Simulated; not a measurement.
Th I, 90 electrons, occupied as [Rn] 6d(up 1, down 1) 7s(up 1, down 1) (spins set by hand, not the high-spin state). All-electron calculation, scalar-relativistic Kohn-Sham, PBE, spin-polarised, spherical densities, finite nucleus; Fermi nuclear charge, rms radius 5.7848 fm. Program: a radial shooting solver on a logarithmic mesh with Libxc functionals.

Radial electron density D(r) = 4 pi r^2 rho(r):

```
   r/bohr * D(r) (the largest magnitude, 175, reaches the edge; | marks zero)
0.0005596 |  *
0.0006567 |  *
0.0007707 |   *
0.0009044 |    *
 0.001061 |      *
 0.001246 |       *
 0.001462 |         *
 0.001715 |           *
 0.002013 |              *
 0.002362 |                 *
 0.002772 |                    *
 0.003227 |                       *
 0.003787 |                           *
 0.004444 |                              *
 0.005215 |                                  *
  0.00612 |                                    *
 0.007182 |                                      *
 0.008428 |                                       *
  0.00989 |                                       *
  0.01161 |                                      *
  0.01362 |                                     *
  0.01598 |                                   *
  0.01876 |                                   *
  0.02201 |                                    *
  0.02583 |                                        *
  0.03031 |                                              *
  0.03557 |                                                   *
  0.04174 |                                                      *
  0.04899 |                                                     *
  0.05749 |                                                 *
  0.06746 |                                            *
  0.07917 |                                           *
  0.09216 |                                             *
   0.1082 |                                                  *
   0.1269 |                                                    *
   0.1489 |                                              *
   0.1748 |                                     *
   0.2051 |                               *
   0.2407 |                                *
   0.2825 |                                    *
   0.3315 |                                   *
    0.389 |                            *
   0.4565 |                   *
   0.5357 |             *
   0.6286 |           *
   0.7377 |          *
   0.8657 |        *
    1.016 |     *
    1.192 |   *
    1.399 |  *
    1.642 |  *
    1.927 | *
    2.261 |*
    2.632 |*
    3.089 |*
    3.625 *
    4.254 *
    4.992 *
    5.858 *
    6.874 *
    8.067 *
    9.467 *
    11.11 *
    13.04 *
```

D(r) has 4 maxima, at r = 0.00898, 0.0438, 0.122, 0.304 bohr, and minima at 0.0179, 0.0773, 0.215 bohr, inside which lie 1.85, 10.88, 30.00 electrons.

The calculation behind this took 2.9 s on one thread (processor not recorded).
